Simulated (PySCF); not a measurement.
PySCF input file for Si(Cl)(H)(SMe)2 (C2H7ClS2Si), SMILES CS[SiH](Cl)SC, PBE/def2-TZVP. Coordinates come from a PBE-D3(BJ)/def2-SVP optimisation. One conformer was computed; it need not be the lowest.

```python
import numpy as np
from pyscf import gto, scf, dft, lo
from pyscf.data import radii
from pyscf.prop.polarizability import rks as pol

mol = gto.M(
    atom='''
    Si    0.00262266    0.44501112    0.20260111
    Cl    0.59141446    0.43684719    2.20091654
    S     1.16563307   -0.88535524   -1.00805945
    C     2.69411800    0.12425876   -1.18517341
    S    -2.02829301   -0.21801639    0.16694897
    C    -2.37839760    0.03871665   -1.62366184
    H     0.19762868    1.84764120   -0.30504254
    H     3.35844799   -0.42749961   -1.87623993
    H     3.20277339    0.23878068   -0.20899926
    H     2.47311910    1.12038677   -1.61567819
    H    -2.37433595    1.11529050   -1.88231151
    H    -1.64906192   -0.50498199   -2.25355633
    H    -3.39109773   -0.37008171   -1.79938980
    ''',
    basis='def2-TZVP',
    charge=0,
    spin=0,
    max_memory=1600,
    verbose=4,
)
mf = dft.RKS(mol, xc='pbe').density_fit(auxbasis='def2-universal-jkfit')
mf.grids.level = 3
mf.conv_tol = 1e-10
mf.max_cycle = 100
mf.kernel()
mf.analyze()

# [left out here: the lines that compute and print the populations, bond orders and multipoles]
```

Program output:

```
PySCF version 2.14.0

[INPUT] verbose = 4
[INPUT] num. atoms = 13
[INPUT] num. electrons = 82
[INPUT] charge = 0
[INPUT] spin (= nelec alpha-beta = 2S) = 0
[INPUT] symmetry False subgroup None
[INPUT] Mole.unit = angstrom
[INPUT] Symbol           X                Y                Z      unit          X                Y                Z       unit  Magmom
[INPUT]  1 Si     0.002622660000   0.445011120000   0.202601110000 AA    0.004956109118   0.840949139186   0.382860610433 Bohr   0.0
[INPUT]  2 Cl     0.591414460000   0.436847190000   2.200916540000 AA    1.117611355508   0.825521547386   4.159129483625 Bohr   0.0
[INPUT]  3 S      1.165633070000  -0.885355240000  -1.008059450000 AA    2.202727264036  -1.673078926549  -1.904956277780 Bohr   0.0
[INPUT]  4 C      2.694118000000   0.124258760000  -1.185173410000 AA    5.091145167261   0.234815024978  -2.239653155017 Bohr   0.0
[INPUT]  5 S     -2.028293010000  -0.218016390000   0.166948970000 AA   -3.832918289270  -0.411991267766   0.315487830078 Bohr   0.0
[INPUT]  6 C     -2.378397600000   0.038716650000  -1.623661840000 AA   -4.494520079323   0.073163864961  -3.068276196507 Bohr   0.0
[INPUT]  7 H      0.197628680000   1.847641200000  -0.305042540000 AA    0.373464079559   3.491535844463  -0.576446856942 Bohr   0.0
[INPUT]  8 H      3.358447990000  -0.427499610000  -1.876239930000 AA    6.346546904696  -0.807857181258  -3.545579611673 Bohr   0.0
[INPUT]  9 H      3.202773390000   0.238780680000  -0.208999260000 AA    6.052364546145   0.451230089037  -0.394951361637 Bohr   0.0
[INPUT] 10 H      2.473119100000   1.120386770000  -1.615678190000 AA    4.673517772431   2.117224148886  -3.053189284533 Bohr   0.0
[INPUT] 11 H     -2.374335950000   1.115290500000  -1.882311510000 AA   -4.486844673209   2.107593594329  -3.557053235017 Bohr   0.0
[INPUT] 12 H     -1.649061920000  -0.504981990000  -2.253556330000 AA   -3.116275391249  -0.954277658938  -4.258604269980 Bohr   0.0
[INPUT] 13 H     -3.391097730000  -0.370081710000  -1.799389800000 AA   -6.408245971334  -0.699353075611  -3.400353913336 Bohr   0.0

nuclear repulsion = 527.149539924243
number of shells = 102
number of NR pGTOs = 400
number of NR cGTOs = 252
basis = def2-TZVP
ecp = {}


[settings echo left out]
init E= -1626.06220433561
  HOMO = -0.275145894714449  LUMO = -0.0812294435365657  gap/eV = 5.27674
cycle= 1 E= -1625.83946105346  delta_E= 0.223  |g|= 0.468  |ddm|= 2.75
  HOMO = -0.18437336893291  LUMO = -0.0277268449359103  gap/eV = 4.26257
cycle= 2 E= -1625.77006046371  delta_E= 0.0694  |g|= 0.691  |ddm|= 1.04
  HOMO = -0.211036221066614  LUMO = -0.0372637309615748  gap/eV = 4.72859
cycle= 3 E= -1625.8903114176  delta_E= -0.12  |g|= 0.142  |ddm|= 0.633
  HOMO = -0.223763342009238  LUMO = -0.0476031150474133  gap/eV = 4.79356
cycle= 4 E= -1625.89571381754  delta_E= -0.0054  |g|= 0.0585  |ddm|= 0.189
  HOMO = -0.220060884703019  LUMO = -0.0441177304787481  gap/eV = 4.78766
cycle= 5 E= -1625.89669746589  delta_E= -0.000984  |g|= 0.00915  |ddm|= 0.0579
  HOMO = -0.220460456186155  LUMO = -0.0446171236608147  gap/eV = 4.78494
cycle= 6 E= -1625.89671789577  delta_E= -2.04e-05  |g|= 0.00312  |ddm|= 0.00937
  HOMO = -0.220549399059813  LUMO = -0.0445525998354222  gap/eV = 4.78912
cycle= 7 E= -1625.89671992658  delta_E= -2.03e-06  |g|= 0.00131  |ddm|= 0.00348
  HOMO = -0.220475608426446  LUMO = -0.0445528385492662  gap/eV = 4.78710
cycle= 8 E= -1625.89672043395  delta_E= -5.07e-07  |g|= 0.000246  |ddm|= 0.00133
  HOMO = -0.220488306725459  LUMO = -0.0445507059537684  gap/eV = 4.78751
cycle= 9 E= -1625.89672044986  delta_E= -1.59e-08  |g|= 6.29e-05  |ddm|= 0.000257
  HOMO = -0.220484321584599  LUMO = -0.0445518689049893  gap/eV = 4.78737
cycle= 10 E= -1625.89672045076  delta_E= -9.02e-10  |g|= 2.29e-05  |ddm|= 7.87e-05
  HOMO = -0.220487255392503  LUMO = -0.044552705600967  gap/eV = 4.78742
cycle= 11 E= -1625.89672045091  delta_E= -1.54e-10  |g|= 6.54e-06  |ddm|= 2.91e-05
  HOMO = -0.220486506735749  LUMO = -0.0445523472935535  gap/eV = 4.78741
cycle= 12 E= -1625.89672045093  delta_E= -1.32e-11  |g|= 1.16e-06  |ddm|= 7.16e-06
  HOMO = -0.220486485081481  LUMO = -0.0445523174883513  gap/eV = 4.78741
Extra cycle  E= -1625.89672045092  delta_E= 2.27e-12  |g|= 1.65e-06  |ddm|= 2.89e-06
converged SCF energy = -1625.89672045092
**** SCF Summaries ****
Total Energy =                       -1625.896720450924477
Nuclear Repulsion Energy =             527.149539924243072
One-electron Energy =                -3295.155667657928916
Two-electron Energy =                 1142.109407282761595
Two-electron Coulomb Energy =         1255.349080168287401
DFT Exchange-Correlation Energy =     -113.239672885525849
HOMO-LUMO gap [eV] =                     4.787412548484019
**** MO energy ****
MO #1   energy= -100.65383597626   occ= 2
MO #2   energy= -88.0477959342972  occ= 2
MO #3   energy= -88.0471894722926  occ= 2
MO #4   energy= -65.4632288635792  occ= 2
MO #5   energy= -9.92597257599622  occ= 2
[...]
pop of  2 S 4py           0.00200
pop of  2 S 4pz           0.00355
pop of  2 S 5px           0.00063
pop of  2 S 5py           0.00052
pop of  2 S 5pz           0.00045
pop of  2 S 6px           0.00012
pop of  2 S 6py           0.00017
pop of  2 S 6pz           0.00021
pop of  2 S 3dxy          0.00946
pop of  2 S 3dyz          0.00772
pop of  2 S 3dz^2         0.00469
pop of  2 S 3dxz          0.00423
pop of  2 S 3dx2-y2       0.00391
pop of  2 S 4dxy          0.00039
pop of  2 S 4dyz          0.00045
pop of  2 S 4dz^2         0.00039
pop of  2 S 4dxz          0.00027
pop of  2 S 4dx2-y2       0.00051
pop of  2 S 4f-3          0.00024
pop of  2 S 4f-2          0.00054
pop of  2 S 4f-1          0.00029
pop of  2 S 4f+0          0.00032
pop of  2 S 4f+1          0.00047
pop of  2 S 4f+2          0.00026
pop of  2 S 4f+3          0.00007
pop of  3 C 1s            1.99985
pop of  3 C 2s            1.08501
pop of  3 C 3s            0.00253
pop of  3 C 4s            0.00162
pop of  3 C 5s            0.00008
pop of  3 C 2px           1.02708
pop of  3 C 2py           1.10220
pop of  3 C 2pz           1.15941
pop of  3 C 3px           0.00218
pop of  3 C 3py           0.00194
pop of  3 C 3pz           0.00169
pop of  3 C 4px           0.00025
pop of  3 C 4py           0.00063
pop of  3 C 4pz           0.00049
pop of  3 C 3dxy          0.00165
pop of  3 C 3dyz          0.00100
pop of  3 C 3dz^2         0.00130
pop of  3 C 3dxz          0.00125
pop of  3 C 3dx2-y2       0.00104
pop of  3 C 4dxy          0.00012
pop of  3 C 4dyz          0.00010
pop of  3 C 4dz^2         0.00010
pop of  3 C 4dxz          0.00032
pop of  3 C 4dx2-y2       0.00025
pop of  3 C 4f-3          0.00057
pop of  3 C 4f-2          0.00042
pop of  3 C 4f-1          0.00002
pop of  3 C 4f+0          0.00029
pop of  3 C 4f+1          0.00069
pop of  3 C 4f+2          0.00026
pop of  3 C 4f+3          0.00005
pop of  4 S 1s            1.99999
pop of  4 S 2s            1.99961
pop of  4 S 3s            1.73119
pop of  4 S 4s            0.00281
pop of  4 S 5s            0.00023
pop of  4 S 2px           1.99982
pop of  4 S 2py           1.99987
pop of  4 S 2pz           1.99980
pop of  4 S 3px           1.36967
pop of  4 S 3py           1.80857
pop of  4 S 3pz           1.18053
pop of  4 S 4px           0.00435
pop of  4 S 4py           0.00333
pop of  4 S 4pz           0.00506
pop of  4 S 5px           0.00045
pop of  4 S 5py           0.00036
pop of  4 S 5pz           0.00051
pop of  4 S 6px           0.00016
pop of  4 S 6py           0.00023
pop of  4 S 6pz           0.00011
pop of  4 S 3dxy          0.00597
pop of  4 S 3dyz          0.00332
pop of  4 S 3dz^2         0.00934
pop of  4 S 3dxz          0.00393
pop of  4 S 3dx2-y2       0.00754
pop of  4 S 4dxy          0.00048
pop of  4 S 4dyz          0.00023
pop of  4 S 4dz^2         0.00033
pop of  4 S 4dxz          0.00057
pop of  4 S 4dx2-y2       0.00035
pop of  4 S 4f-3          0.00067
pop of  4 S 4f-2          0.00014
pop of  4 S 4f-1          0.00007
pop of  4 S 4f+0          0.00015
pop of  4 S 4f+1          0.00034
pop of  4 S 4f+2          0.00021
pop of  4 S 4f+3          0.00059
pop of  5 C 1s            1.99985
pop of  5 C 2s            1.08589
pop of  5 C 3s            0.00249
pop of  5 C 4s            0.00164
pop of  5 C 5s            0.00008
pop of  5 C 2px           1.15522
pop of  5 C 2py           1.15602
pop of  5 C 2pz           0.97589
pop of  5 C 3px           0.00192
pop of  5 C 3py           0.00170
pop of  5 C 3pz           0.00224
pop of  5 C 4px           0.00055
pop of  5 C 4py           0.00041
pop of  5 C 4pz           0.00037
pop of  5 C 3dxy          0.00103
pop of  5 C 3dyz          0.00127
pop of  5 C 3dz^2         0.00207
pop of  5 C 3dxz          0.00087
pop of  5 C 3dx2-y2       0.00113
pop of  5 C 4dxy          0.00009
pop of  5 C 4dyz          0.00020
pop of  5 C 4dz^2         0.00011
pop of  5 C 4dxz          0.00030
pop of  5 C 4dx2-y2       0.00022
pop of  5 C 4f-3          0.00086
pop of  5 C 4f-2          0.00008
pop of  5 C 4f-1          0.00015
pop of  5 C 4f+0          0.00074
pop of  5 C 4f+1          0.00034
pop of  5 C 4f+2          0.00005
pop of  5 C 4f+3          0.00006
pop of  6 H 1s            1.08417
pop of  6 H 2s            0.00411
pop of  6 H 3s            0.00181
pop of  6 H 2px           0.00031
pop of  6 H 2py           0.00338
pop of  6 H 2pz           0.00064
pop of  7 H 1s            0.84888
pop of  7 H 2s            0.00429
pop of  7 H 3s            0.00259
pop of  7 H 2px           0.00026
pop of  7 H 2py           0.00019
pop of  7 H 2pz           0.00024
pop of  8 H 1s            0.85779
pop of  8 H 2s            0.00450
pop of  8 H 3s            0.00276
pop of  8 H 2px           0.00020
pop of  8 H 2py           0.00005
pop of  8 H 2pz           0.00056
pop of  9 H 1s            0.86240
pop of  9 H 2s            0.00411
pop of  9 H 3s            0.00266
pop of  9 H 2px           0.00018
pop of  9 H 2py           0.00048
pop of  9 H 2pz           0.00014
pop of  10 H 1s           0.86230
pop of  10 H 2s           0.00418
pop of  10 H 3s           0.00267
pop of  10 H 2px          0.00005
pop of  10 H 2py          0.00061
pop of  10 H 2pz          0.00015
pop of  11 H 1s           0.85553
pop of  11 H 2s           0.00449
pop of  11 H 3s           0.00280
pop of  11 H 2px          0.00039
pop of  11 H 2py          0.00020
pop of  11 H 2pz          0.00027
pop of  12 H 1s           0.84845
pop of  12 H 2s           0.00431
pop of  12 H 3s           0.00259
pop of  12 H 2px          0.00048
pop of  12 H 2py          0.00012
pop of  12 H 2pz          0.00009
 [note: PySCF takes these on meta-Lowdin orbitals]
 ** Mulliken atomic charges  **
charge of    0Si =      0.64151
charge of    1Cl =     -0.28321
charge of    2S =     -0.15278
charge of    3C =     -0.39440
charge of    4S =     -0.14091
charge of    5C =     -0.39385
charge of    6H =     -0.09442
charge of    7H =      0.14355
charge of    8H =      0.13414
charge of    9H =      0.13002
charge of   10H =      0.13004
charge of   11H =      0.13633
charge of   12H =      0.14397
Dipole moment(X, Y, Z, Debye):  0.61980,  1.03913, -2.54456
Mulliken charges [ 0.3639 -0.2126 -0.1636 -0.3475 -0.1582 -0.3467 -0.0228  0.1489  0.1517
  0.1427  0.1437  0.1518  0.1486] spin [0. 0. 0. 0. 0. 0. 0. 0. 0. 0. 0. 0. 0.]
lowdin charges [-0.5639  0.2118  0.363  -0.52    0.3687 -0.5177 -0.0334  0.1191  0.115
  0.1129  0.1132  0.1116  0.1195] spin [0. 0. 0. 0. 0. 0. 0. 0. 0. 0. 0. 0. 0.]
meta_lowdin charges [ 0.6415 -0.2832 -0.1528 -0.3944 -0.1409 -0.3939 -0.0944  0.1436  0.1341
  0.13    0.13    0.1363  0.144 ] spin [0. 0. 0. 0. 0. 0. 0. 0. 0. 0. 0. 0. 0.]
IAO charges [ 0.7326 -0.3044 -0.1488 -0.5031 -0.1382 -0.5026 -0.1237  0.1725  0.1626
  0.1579  0.1583  0.164   0.1728] spin [0. 0. 0. 0. 0. 0. 0. 0. 0. 0. 0. 0. 0.]
bond order Si1-Cl2: Mayer 1.150, Wiberg (Lowdin) 1.819
bond order Si1-S3: Mayer 1.195, Wiberg (Lowdin) 1.567
bond order Si1-C4: Mayer 0.030, Wiberg (Lowdin) 0.175
bond order S3-C4: Mayer 1.023, Wiberg (Lowdin) 1.441
bond order Si1-S5: Mayer 1.205, Wiberg (Lowdin) 1.577
bond order Si1-C6: Mayer 0.032, Wiberg (Lowdin) 0.177
bond order S5-C6: Mayer 1.019, Wiberg (Lowdin) 1.436
bond order Si1-H7: Mayer 0.878, Wiberg (Lowdin) 0.909
bond order C4-H8: Mayer 0.948, Wiberg (Lowdin) 0.932
bond order C4-H9: Mayer 0.951, Wiberg (Lowdin) 0.939
bond order C4-H10: Mayer 0.952, Wiberg (Lowdin) 0.937
bond order C6-H11: Mayer 0.954, Wiberg (Lowdin) 0.940
bond order C6-H12: Mayer 0.945, Wiberg (Lowdin) 0.935
bond order C6-H13: Mayer 0.946, Wiberg (Lowdin) 0.931
dipole / D [ 0.6198  1.0391 -2.5446] traceless quadrupole (Buckingham) / D A [[ 7.8892  1.3344  2.1398]
 [ 1.3344 -5.428  -1.8306]
 [ 2.1398 -1.8306 -2.4611]]
ESP charges [-0.0473 -0.0627 -0.0402 -0.5534 -0.053  -0.4325  0.0578  0.2187  0.2055
  0.1914  0.1681  0.1536  0.194 ]
Isotropic polarizability 105.441833763
Polarizability anisotropy 37.653939253
 [note: in bohr^3; PySCF takes this from the diagonal elements only, so it depends on the axes; with the off-diagonal elements the invariant anisotropy is somewhat larger]
```

Self-consistency was reached.

Cost: around 2.6 core-minutes (rough).
